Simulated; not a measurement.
```yaml
crystal:
  periodic: [false, false, false]
  atoms:
    - {symbol: B, position_ang: [0.501107, -0.355857, -0.382221]}
    - {symbol: B, position_ang: [-2.449686, 1.723277, 1.829444]}
    - {symbol: C, position_ang: [-1.231134, 0.989366, 1.200374]}
    - {symbol: C, position_ang: [2.226630, -1.685705, -1.934024]}
    - {symbol: C, position_ang: [1.394859, -1.042866, -1.181984]}
    - {symbol: C, position_ang: [-0.441776, 0.371796, 0.468420]}
basis:
  gaussian: {orbitals: def2-TZVP, fitting: {mean_field: def2-universal-jkfit}}
magnetization: {spin_polarized: true, initial_magnetization: 2}
hamiltonian: {xc: {name: HF}}
correlation: {active_space: {window: {electrons: 40, orbitals: 30}}}
scf: {lower_state_search: off}
output: {forces: true}
```

```sh
$ dft run in.yaml --threads 4 --pin off --events-out ev --progress --plain --max-ram 3916MiB
```

Shortened log:

```
Error: invalid value for `correlation.active_space`: it starts from restricted Hartree–Fock orbitals; set hamiltonian.xc: hf without magnetization.spin_polarized
```

The calculation behind this (6 atoms in its input) lasted 0.05 s of wall time on 4 threads of Arm Neoverse V2. The host was shared, and the program was a development build.
